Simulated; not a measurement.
Gas-phase electronic energies from the program, PBE0-D4/def2-TZVP geometries. CCSD(T)/CBS is the MP2 limit (def2-TZVPP, def2-QZVPP) plus CCSD(T) − MP2 in def2-TZVPP, frozen cores. This one scheme is used for every species. DFT in def2-TZVPP. HSE06 is defined as in plane-wave codes. Each species was taken in one conformer, which may not be the lowest.

Reaction (ligand exchange at the Al–C bond): `N#[C][Al]([Cl])[Cl]` + `BO` → `B[O][Al]([Cl])[Cl]` + `C#N`

`N#[C][Al]([Cl])[Cl]`:

Cartesian coordinates in Å:
```
N -2.025 1.172 -0.779
C -1.078 0.624 -0.413
Al 0.492 -0.285 0.189
Cl 1.198 0.109 2.086
Cl 1.413 -1.621 -1.083
```

`BO`:

Z-matrix (Å, degrees):
```
B
O 1 1.348
H 1 1.196 2 116.8
H 1 1.202 2 120.7 3 -180.0
H 2 0.961 1 113.5 3 180.0
```

`B[O][Al]([Cl])[Cl]`:

Cartesian coordinates in Å:
```
B -0.925 -0.195 1.292
O -0.156 -0.020 0.211
Al 0.807 0.173 -1.129
Cl 2.429 1.455 -1.046
Cl 0.369 -0.870 -2.861
H -0.649 -1.066 2.074
H -1.875 0.522 1.459
```

`C#N`:

```xyz
3

C    -0.016    0.015   -0.014
N     0.696   -0.634    0.606
H    -0.680    0.619   -0.593
```

```tsv
level	ΔE (kJ/mol)
ωB97M-V	-67.2
PBE-QIDH	-67.2
PBE	-58.2
BLYP	-66.3
HSE06	-62.4
BHLYP	-76.0
SCS-MP2/def2-TZVPP	-69.5
SCS-MP2/def2-QZVPP	-71.0
```

(1) What does CCSD(T)/CBS give? (An estimate is asked.)

Largest T1 diagnostic among the species: 0.014.

Results:

(1) The calculation gave: -69.4 kJ/mol. The listed levels differ from it by 2.2, 2.2, 11.2, 3.1, 7.0, -6.6, -0.1, -1.6 kJ/mol.

From BLYP to BHLYP (50 % exact exchange), in def2-TZVPP and without D4, ΔE moves by −9.7 kJ/mol. At CCSD(T), def2-SVP lies +4.7 kJ/mol from the extrapolated value and def2-TZVPP +1.8 kJ/mol.

CCSD(T)/CBS has its own doubt, a few kJ/mol and more with outer-core shells, so smaller differences from it don't rank the levels.

Wall times of runs on species here (3 to 7 atoms): CCSD(T)/def2-SVP single point (4 runs), 0.25 to 3.5 s each; B97M-V/def2-TZVPP single point (4 runs), 0.85 to 13 s each; wB97M-V/def2-TZVPP single point (4 runs), 0.95 to 17 s each; CCSD(T)/def2-TZVPP single point (4 runs), 0.6 s to 1.8 min each; MP2/def2-QZVPP single point (2 runs), 9.5 to 20 s each; PBE0-D4/def2-TZVP vibrational analysis (4 runs), 3.6 s to 2.4 min each. They ran on 2 threads of Arm Neoverse V1 (where recorded). Some hosts were shared, so the times are rough. The program was a development build.
